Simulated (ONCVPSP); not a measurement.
## lithium ONCV: all-electron and pseudo phase curves

ONCVPSP 4.0.1 input, shortened (lines: element, Z, core and valence counts, functional; n l f; lmax; l rc ep ncon nbas qcut; lloc lpopt rc5 dvloc0; l nproj debl; icmod fcfact rcfact), PBEsol, scalar-relativistic:

```
  Li 3.00    1    1  -116133      upf
    1    0    2.00
    2    0    1.00
    2
    0    2.05    0.00    4    7    3.40
    1    1.70    0.10    5    9    4.90
    2    2.15    0.06    5   10    4.40
    1    5    1.70    0.00
    0    2    1.00
    1    0    3.10
    2    2    3.80
    0    0.00    0.00
```

The phase is arctan(r·R′/R) of the radial function R(r), unwrapped; energies in Ha, scanned from -2 to 5 Ha. A pole is an energy at which the radial function vanishes at the test radius. The pseudo phase is shifted by a multiple of π to meet the all-electron one at the reference energy, and phase errors are pseudo minus all-electron; the curves can meet again beyond the range given. Levels narrower than the energy grid can be missing from the lists of poles.

| channel | radius (bohr) | reference energy (Ha) | poles, all-electron | poles, pseudo | unbroken range about the reference energy with phases within 0.05 rad | phase error 1 Ha above the reference energy (rad) |
| --- | --- | --- | --- | --- | --- | --- |
| s | 2.08 | -0.10 | -1.87, 1.76 | 1.69, 3.29 | -1.6 to 2.0 | -0.000 |
| p | 1.73 | 0.10 | 1.91 | 1.95 | below 3.0 | +0.004 |
| d | 2.18 | 0.06 | 2.72 | 2.72 | the whole range | +0.000 |

Phases in the s channel:

```json
{"E (Ha)": "-1.98", "all-electron": "1.002", "pseudo": "-1.899"}
{"E (Ha)": "-1.62", "all-electron": "-1.899", "pseudo": "-1.949"}
{"E (Ha)": "-1.26", "all-electron": "-2.005", "pseudo": "-2.025"}
{"E (Ha)": "-0.90", "all-electron": "-2.144", "pseudo": "-2.154"}
{"E (Ha)": "-0.54", "all-electron": "-2.408", "pseudo": "-2.413"}
{"E (Ha)": "-0.18", "all-electron": "-3.003", "pseudo": "-3.003"}
{"E (Ha)": "0.18", "all-electron": "-3.832", "pseudo": "-3.833"}
{"E (Ha)": "0.54", "all-electron": "-4.281", "pseudo": "-4.282"}
{"E (Ha)": "0.90", "all-electron": "-4.488", "pseudo": "-4.488"}
{"E (Ha)": "1.26", "all-electron": "-4.605", "pseudo": "-4.606"}
{"E (Ha)": "1.62", "all-electron": "-4.686", "pseudo": "-4.696"}
{"E (Ha)": "1.98", "all-electron": "-4.754", "pseudo": "-4.804"}
{"E (Ha)": "2.34", "all-electron": "-4.822", "pseudo": "-5.357"}
{"E (Ha)": "2.70", "all-electron": "-4.908", "pseudo": "-7.671"}
{"E (Ha)": "3.06", "all-electron": "-5.044", "pseudo": "-7.813"}
{"E (Ha)": "3.42", "all-electron": "-5.352", "pseudo": "-7.872"}
{"E (Ha)": "3.78", "all-electron": "-6.295", "pseudo": "-7.915"}
{"E (Ha)": "4.14", "all-electron": "-7.213", "pseudo": "-7.954"}
{"E (Ha)": "4.50", "all-electron": "-7.507", "pseudo": "-7.995"}
{"E (Ha)": "4.86", "all-electron": "-7.631", "pseudo": "-8.045"}
```

The ONCVPSP run behind this took 1.7 s (wall time) on one thread (processor not recorded).
